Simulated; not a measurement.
Results of a calculation; reference values are marked as such.
All-electron atom: Sm3+ in [Xe] 4f5.

Level of theory: scalar-relativistic Kohn-Sham, HCTH/407, spin-unpolarised, spherical densities, point nucleus (a radial shooting solver on a logarithmic mesh with Libxc functionals).

Energy parts (hartree):
total: -10431.9393
kinetic: 11150.6973
electron-nucleus: -25327.3728
Hartree: 3985.5293
exchange-correlation: -240.7931

Orbitals (lengths in bohr, moments of r in powers of bohr; r(90%) holds 90 % of the orbital's charge):
orbital	occ.	eigenvalue (hartree)	<r^2>	r(90%)	<1/r>
1s	2	-1716.155	0.0007053	0.0411	68.79
2s	2	-281.7291	0.01111	0.150	15.93
2p	6	-251.5541	0.008915	0.139	14.95
3s	2	-62.71888	0.07421	0.374	5.831
3p	6	-53.28008	0.07426	0.379	5.498
3d	10	-40.50304	0.06259	0.360	5.220
4s	2	-13.41737	0.3768	0.830	2.453
4p	6	-10.30596	0.4247	0.888	2.260
4d	10	-5.93559	0.5141	1.000	1.988
4f	5	-1.22844	1.027	1.52	1.452
5s	2	-2.63081	2.112	1.97	0.9651
5p	6	-1.85242	2.800	2.28	0.8283
5d	0	-0.90580	5.527	3.29	0.5818
6s	0	-0.81143	11.07	4.43	0.4037

The highest occupied level is 4f at -33.428 eV. For comparison, the ionisation energy in NIST's Atomic Spectra Database is 41.6 eV (semi-empirical). In exact Kohn-Sham theory the highest level is minus the ionisation energy, but local and semilocal functionals leave it too shallow, through self-interaction and a potential that decays too fast; potentials with the right tail come closer. The density falls to 0.001 e/bohr^3 at r = 3.30 bohr.

Beside tabulated values, note that spin-unpolarised runs miss the spin-polarisation part of the exchange energy of open shells.

Time and hardware: the calculation behind this needed 0.2 s of wall time on one thread (processor not recorded).
